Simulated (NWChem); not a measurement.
```tsv
	SMILES	formula	geometry optimised at
A	[Ti]([F])([F])([F])[OH]	TiHOF3	PBE0/def2-SVP
B	[OH][Zr]([F])([F])[F]	ZrHOF3	PBE0/def2-SVP
C	[OH][Ge]([F])([F])[F]	GeHOF3	PBE0/def2-SVP
D	C=[CH][GaH][NH2]	C2H6GaN	PBE0/def2-SVP
```

**Question.** Rank by lowest singlet excitation energy, lowest first, as NWChem gives it at CAM-B3LYP/def2-SVPD, TDA; def2 core potentials past Kr. Flexible species stand in one conformer each, which need not be the lowest.

**Answer.** D (5.52 eV), A (6.19 eV), C (7.65 eV), B (7.98 eV)
